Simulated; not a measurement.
Problem. Spin polarisation of the 5f2 shell in Pa3+. Start: [Rn] 5f(up 1, down 1); electrons of 5f are moved from spin down to spin up, other shells keep equal spins. Method: non-relativistic Kohn-Sham, PBE, spin-polarised, spherical densities, point nucleus; computed with a radial shooting solver on a logarithmic mesh with Libxc functionals. Estimate the energy gained and the exchange splitting at a moment of 2 Bohr magnetons.

Solution. At moment 2 the spin-polarisation energy is -0.606 eV and the 5f exchange splitting 1.214 eV, that is 0.607 eV per Bohr magneton; E = -I m^2/4 would give I = 0.606 eV.

Cost: of two timed runs behind this, the shorter took 0.36 s of wall time and the longer 0.39 s, on one thread (processor not recorded).
